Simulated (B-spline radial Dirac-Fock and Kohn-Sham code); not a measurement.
Model: Dirac-Fock ΔSCF + Breit + QED. Program: an atomic code on a B-spline grid. Free neutral atoms.

Task: Order these X-ray lines by photon energy, lowest first.
A. Lu Lβ4
B. Sm Lℓ
C. Sn Lβ2
D. Tb Lη
E. Xe Lγ4
F. Cm Mα1

Result: F (3537.7 eV), C (3906.7 eV), B (4987.6 eV), E (5447.7 eV), D (6285.5 eV), A (8610.1 eV).

Values without a named source are computed, but for edge energies of neutral atoms, which are taken from tables.
